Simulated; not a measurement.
The gradient vanishes at this geometry of C2H8GaN (drawn as C[CH2][GaH][NH2]) (point group Cs).

```xyz
12

C      0.1163     1.4062     0.7223
C      1.1088     0.3647     0.2178
Ga     0.2991    -1.2281    -0.6189
N     -1.5179    -1.3021    -0.7100
H     -0.5553     0.9911     1.4788
H     -0.5105     1.7922    -0.0863
H      0.6207     2.2651     1.1762
H      1.7948     0.8079    -0.5128
H      1.7507     0.0166     1.0349
H      1.0566    -2.4601    -1.2236
H     -2.1336    -0.5863    -0.3627
H     -2.0295    -2.0670    -1.1157
```
Charge 0, spin multiplicity 1.

Task: A frequency calculation with PBE0/def2-TZVP, restricted follows. What does it show?

Result: Minimum. Modes (cm⁻¹): 64, 113, 206, 269, 289, 362 (the lowest ones).
